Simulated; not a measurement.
## A barrier at the coupled-cluster level

Start structure (SiNH$_{3}$Cl$_{2}$, singlet), relaxed at PBE0-D4/def2-TZVP:

Si1  (-0.592, -1.256, -0.001)
Cl2  (1.303, -1.655, -0.922)
Cl3  (-1.610, -0.282, -1.617)
H4  (-0.616, 1.154, 0.932)
N5  (0.129, 0.564, 0.572)
H6  (0.849, 0.464, 1.282)
H7  (0.536, 1.012, -0.246)
(Å)

The step: SiCl₂ + NH₃ → SiNH₃Cl₂ ([NH2][SiH]([Cl])[Cl]); bonds formed: Si1–H4; dative contacts that become bonds: Si1–N5; bonds broken: H4–N5. Computed with an electronic-structure code (basis: def2-TZVPP and def2-QZVPP); correlated methods freeze the cores. Extrapolation: Hartree–Fock as exp(−7.88 √X), correlation as X^−2.97. Energies below are by CCSD(T) at an estimated basis limit (MP2 extrapolated from triple and quadruple zeta, plus CCSD(T) − MP2 in triple zeta).

(1) What are the electronic barrier and the energy of the step, from the start structure to the end structure? (Judge from chemistry; the value comes from the calculation.)

The T1 diagnostic stays at or below 0.013. The restricted Hartree–Fock reference is unstable towards an unrestricted one at one or more of these structures.

Answers

(1) The calculation gives: Barrier 190.7 kJ/mol; step energy -117.1 kJ/mol (downhill); reverse barrier, their difference, 307.7 kJ/mol. Barrier and step energy count from the start structure, the reverse barrier from the end structure.

The saddle point: One imaginary mode of 1549i cm⁻¹.
```tsv
pair	start (Å)	saddle (Å)	end (Å)
Si1–H4	2.58	1.62	1.47
Si1–N5	2.04	1.85	1.69
H4–N5	1.02	1.41	2.60
```

Zero-point energy (harmonic, PBE0-D4): ZPE is 111.2 kJ/mol at the start and 92.6 kJ/mol at the saddle, so the barrier goes from 190.7 to 172.1 kJ/mol.

First-order rate constant out of the start structure at 698 K by transition-state theory, with harmonic vibrational free energies alone and no tunnelling: ΔA‡ = 176.7 kJ/mol, so k = (kB T/h) exp(−ΔA‡/kB T) ≈ 10^0 s⁻¹ (an order of magnitude at best: rotation, the number of equivalent paths and anharmonicity are left out).

Losses and insertions of silylenes and their heavier kin drive the gas-phase chemistry of silicon and germanium vapour deposition.

Labels in which every atom is bracketed show which atoms are joined, not bond orders.

For scale, one of the runs: CCSD(T)/def2-TZVPP, 199 basis functions, launched by `dft run in.yaml --threads 4 --pin off --events-out ev --progress --plain --max-ram 9574MiB`. The run took 43 s on 4 CPU threads of an Arm Neoverse V1 (shared host), with 2.2 GiB of host memory at its peak.
